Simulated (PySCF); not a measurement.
Isomers of C5H7FO3.

All values: PBE0/pcSseg-1 (PySCF) at GFN2-xTB geometries, gas phase, one conformer each.

Problem. Rank by the highest IAO charge on any atom, lowest value first.
A. `[CH2:1]=[CH:2][C@@H:3]1[O:4][CH2:5][O:6][C@H:7]([F:8])[O:9]1` with C1–C2–C3–O4 -129°, C2–C3–O4–C5 -162°, C3–O4–C5–O6 63°, O4–C5–O6–C7 -24°, C5–O6–C7–F8 89°
B. `[CH3:1][O:2]/[C:3]([F:4])=[CH:5]/[O:6][C:7]([CH3:8])=[O:9]` with C1–O2–C3–F4 0°, C3–C5–O6–C7 180°, C5–O6–C7–C8 180°
C. `[O:1]=[C:2]1[O:3][CH2:4][CH2:5][C@H:6]([CH2:7][F:8])[O:9]1` with C5–C6–C7–F8 -46°, O1–C2–O3–C4 -173°, C2–O3–C4–C5 -41°, O3–C4–C5–C6 56°, C4–C5–C6–C7 84°

Solution. A (+0.493 e), B (+0.529 e), C (+0.660 e).

Problem. Rank by the highest Hirshfeld charge on any atom, lowest value first.
A. `[CH3:1][O:2]/[C:3]([F:4])=[CH:5]/[O:6][C:7]([CH3:8])=[O:9]` with C1–O2–C3–F4 0°, C3–C5–O6–C7 180°, C5–O6–C7–C8 180°
B. `[O:1]=[C:2]1[O:3][CH2:4][CH2:5][C@H:6]([CH2:7][F:8])[O:9]1` with C5–C6–C7–F8 -46°, O1–C2–O3–C4 -173°, C2–O3–C4–C5 -41°, O3–C4–C5–C6 56°, C4–C5–C6–C7 84°
C. `[CH2:1]=[CH:2][C@@H:3]1[O:4][CH2:5][O:6][C@H:7]([F:8])[O:9]1` with C1–C2–C3–O4 -129°, C2–C3–O4–C5 -162°, C3–O4–C5–O6 63°, O4–C5–O6–C7 -24°, C5–O6–C7–F8 89°

Solution. C (+0.177 e), A (+0.219 e), B (+0.251 e).

All values together:

```
                  SMILES  μ (D)  HOMO (eV)  LUMO (eV)  lowest IAO charge (e)  highest IAO charge (e)  lowest Hirshfeld charge (e)  highest Hirshfeld charge (e)
       CO/C(F)=C/OC(C)=O   2.81      -6.34       0.06             -0.475 (C)              +0.529 (C)                   -0.256 (O)                    +0.219 (C)
      O=C1OCC[C@H](CF)O1   6.30      -8.17       0.74             -0.466 (O)              +0.660 (C)                   -0.297 (O)                    +0.251 (C)
 C=C[C@@H]1OCO[C@H](F)O1   2.21      -8.18      -0.21             -0.398 (O)              +0.493 (C)                   -0.158 (O)                    +0.177 (C)
C=C[C@@H]1OCO[C@@H](F)O1   1.32      -8.39      -0.31             -0.390 (O)              +0.496 (C)                   -0.152 (O)                    +0.181 (C)
```

Conformers: `[CH3:1][O:2]/[C:3]([F:4])=[CH:5]/[O:6][C:7]([CH3:8])=[O:9]` with C1–O2–C3–F4 0°, C3–C5–O6–C7 180°, C5–O6–C7–C8 180°; `[O:1]=[C:2]1[O:3][CH2:4][CH2:5][C@H:6]([CH2:7][F:8])[O:9]1` with C5–C6–C7–F8 -46°, O1–C2–O3–C4 -173°, C2–O3–C4–C5 -41°, O3–C4–C5–C6 56°, C4–C5–C6–C7 84°; `[CH2:1]=[CH:2][C@@H:3]1[O:4][CH2:5][O:6][C@H:7]([F:8])[O:9]1` with C1–C2–C3–O4 -129°, C2–C3–O4–C5 -162°, C3–O4–C5–O6 63°, O4–C5–O6–C7 -24°, C5–O6–C7–F8 89°; `[CH2:1]=[CH:2][C@@H:3]1[O:4][CH2:5][O:6][C@@H:7]([F:8])[O:9]1` with C1–C2–C3–O4 -122°, C2–C3–O4–C5 -175°, C3–O4–C5–O6 58°, O4–C5–O6–C7 -53°, C5–O6–C7–F8 -72°.

Run times: 4 timed runs behind this (PBE0/pcSseg-1 NMR shielding; inputs of 16 atoms) needed 21 to 45 s of wall time each, on one thread of various Arm Neoverse and Intel Xeon processors. The hosts were shared, so the times are rough.
